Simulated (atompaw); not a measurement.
**Scattering properties, PAW (atompaw) potential for lanthanum (La)**

La, PAW, made with atompaw 4.2.0.5 (PBE, scalar-relativistic). Core [Kr] 4d10, reference 4f0 5s2 5p6 5d1 6s2 6p0. Waves: 5s (bound): rc 2.75 bohr; 6s (bound): rc 2.40 bohr; 5p (bound): rc 3.00 bohr; 6p (bound, empty): rc 3.00 bohr; 5d (bound): rc 3.00 bohr; 5d channel at 2.3 Ry: rc 3.00 bohr; 4f (bound, empty): rc 1.10 bohr; 4f channel at 3.25 Ry: rc 1.10 bohr. Local part: troulliermartins scheme with l = 4 at 0.5 Ry, radius 2.95 bohr. Core correction: smooth core density matched at 2.15 bohr. Augmentation charge: besselshape compensation charge, radius 2.55 bohr; PAW radius 3.00 bohr; waves and projectors: custom polynom vanderbiltortho.

The phase is arctan(r·u′/u) with u = r·R(r), unwrapped; energies in Ry, scanned from -5 to 5 Ry. A pole is an energy at which the radial function vanishes at the test radius. The pseudo phase is shifted by a multiple of π to meet the all-electron one at the reference energy, and phase errors are pseudo minus all-electron; the curves can meet again beyond the range given. Levels narrower than the energy grid can be missing from the lists of poles.

| channel | radius (bohr) | reference energy (Ry) | poles, all-electron | poles, pseudo | unbroken range about the reference energy with phases within 0.05 rad | phase error 1 Ry above the reference energy (rad) |
| --- | --- | --- | --- | --- | --- | --- |
| s | 3.00 | -0.27 | -2.76, 2.94 | -2.76, 3.21 | below 4.6 | +0.014 |
| p | 3.00 | -0.10 | -1.40, 4.16 | -1.40, 4.06 | the whole range | +0.000 |
| d | 3.00 | -0.23 | 0.64 | 0.64 | the whole range | +0.000 |
| f | 3.00 | -0.32 | -0.25, 3.25 | -0.25, 3.25 | the whole range | -0.002 |

Note: ghost state, extra bound levels that the all-electron valence spectrum of the same l lacks: s at -870.8 eV. A true bound ghost makes a file unfit for plane-wave use.

Phases in the s channel:

```tsv
E (Ry)	all-electron	pseudo
-5.00	1.398	1.398
-4.76	1.391	1.392
-4.52	1.383	1.384
-4.28	1.373	1.374
-4.04	1.361	1.362
-3.80	1.345	1.346
-3.56	1.319	1.320
-3.32	1.269	1.271
-3.08	1.071	1.073
-2.84	-1.421	-1.421
-2.60	-1.675	-1.675
-2.36	-1.735	-1.735
-2.12	-1.770	-1.770
-1.88	-1.799	-1.798
-1.64	-1.828	-1.827
-1.40	-1.860	-1.859
-1.16	-1.899	-1.898
-0.92	-1.948	-1.948
-0.68	-2.017	-2.017
-0.44	-2.120	-2.119
-0.20	-2.287	-2.287
0.04	-2.588	-2.586
0.28	-3.112	-3.105
0.52	-3.708	-3.695
0.76	-4.094	-4.080
1.00	-4.305	-4.292
1.24	-4.429	-4.416
1.48	-4.509	-4.496
1.72	-4.565	-4.552
1.96	-4.607	-4.594
2.20	-4.640	-4.626
2.44	-4.667	-4.652
2.68	-4.690	-4.674
2.92	-4.711	-4.692
3.16	-4.730	-4.709
3.40	-4.747	-4.724
3.64	-4.764	-4.738
3.88	-4.782	-4.751
4.12	-4.800	-4.764
4.36	-4.819	-4.776
4.60	-4.840	-4.789
4.84	-4.865	-4.802
```

Cost: the atompaw run behind this took 15 s of wall time on one thread (processor not recorded).
